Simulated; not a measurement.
Input:

Input:
```yaml
crystal:
  periodic: [false, false, false]
  atoms:
    - {symbol: Si, position_ang: [-0.00000000, -0.00000000, -0.10196874]}
    - {symbol: H, position_ang: [0.00000000, 0.00000000, 1.42756239]}
basis:
  gaussian:
    orbitals: def2-TZVP
hamiltonian:
  xc: {name: r2SCAN}
magnetization: {spin_polarized: true, initial_magnetization: 1}
relax: {f_tol: 0.003, max_steps: 100}
```

Task: Predict the final energy.

Result: -289.95591 Eh (r2SCAN/def2-TZVP). The basis has 43 functions.
